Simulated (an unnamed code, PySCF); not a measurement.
Process, species as SMILES: S=C=S → S=C=S as triplet, charge 0
Structures are relaxed separately at B3LYP-D3(BJ)/def2-TZVP in the unnamed code. A spin state is the lowest found, not a proven ground state.

Quantity: adiabatic triplet-singlet gap (electronic energy difference), in kJ/mol. Valence correlation only, unless marked. Open shells are spin-unrestricted. No spin-orbit coupling. Non-relativistic. CBS marks a two-point X^-3 extrapolation of the correlation energy; Hartree-Fock from the larger set.

```json
[
 {"level": "HF-D4/def2-TZVPD", "program": "PySCF + dftd4", "adiabatic triplet-singlet gap (kJ/mol)": "181.9"},
 {"level": "BLYP/def2-TZVPD", "program": "unnamed code", "adiabatic triplet-singlet gap (kJ/mol)": "259.6"},
 {"level": "M06-L-D4/def2-TZVPD", "program": "PySCF + dftd4", "adiabatic triplet-singlet gap (kJ/mol)": "[?]"},
 {"level": "r2SCAN/def2-TZVPD", "program": "unnamed code", "adiabatic triplet-singlet gap (kJ/mol)": "257.9"},
 {"level": "B3LYP-D4/def2-TZVPD", "program": "unnamed code + dftd4", "adiabatic triplet-singlet gap (kJ/mol)": "256.7"},
 {"level": "PBE0-D3(BJ)/def2-TZVPD", "program": "unnamed code + dftd3", "adiabatic triplet-singlet gap (kJ/mol)": "[?]"},
 {"level": "TPSSh/def2-TZVPD", "program": "PySCF", "adiabatic triplet-singlet gap (kJ/mol)": "254.8"},
 {"level": "r2SCANh-D4/def2-TZVPD", "program": "unnamed code + dftd4", "adiabatic triplet-singlet gap (kJ/mol)": "254.2"},
 {"level": "r2SCAN0/def2-TZVPD", "program": "unnamed code", "adiabatic triplet-singlet gap (kJ/mol)": "248.1"},
 {"level": "PW6B95-D4/def2-TZVPD", "program": "PySCF + dftd4", "adiabatic triplet-singlet gap (kJ/mol)": "264.9"},
 {"level": "B2GP-PLYP-D4/def2-TZVPD", "program": "unnamed code + dftd4", "adiabatic triplet-singlet gap (kJ/mol)": "[?]"},
 {"level": "RPA@PBE/cc-pV(T+d)Z", "program": "unnamed code", "adiabatic triplet-singlet gap (kJ/mol)": "[?]"},
 {"level": "RPA@PBE/cc-pV(Q+d)Z", "program": "unnamed code", "adiabatic triplet-singlet gap (kJ/mol)": "261.1"},
 {"level": "SCS-MP2/aug-cc-pV(T+d)Z", "program": "unnamed code", "adiabatic triplet-singlet gap (kJ/mol)": "305.6"},
 {"level": "SCS-MP2/cc-pV(Q+d)Z", "program": "unnamed code", "adiabatic triplet-singlet gap (kJ/mol)": "310.8"},
 {"level": "CCSD(T)/CBS(cc-pV(T+d)Z,cc-pV(Q+d)Z)", "program": "unnamed code", "adiabatic triplet-singlet gap (kJ/mol)": "273.5"}
]
```

Question: What belongs in the gaps?

Answer: 
- M06-L-D4/def2-TZVPD, adiabatic triplet-singlet gap (kJ/mol): 285.8
- PBE0-D3(BJ)/def2-TZVPD, adiabatic triplet-singlet gap (kJ/mol): 254.4
- B2GP-PLYP-D4/def2-TZVPD, adiabatic triplet-singlet gap (kJ/mol): 274.5
- RPA@PBE/cc-pV(T+d)Z, adiabatic triplet-singlet gap (kJ/mol): 261.9
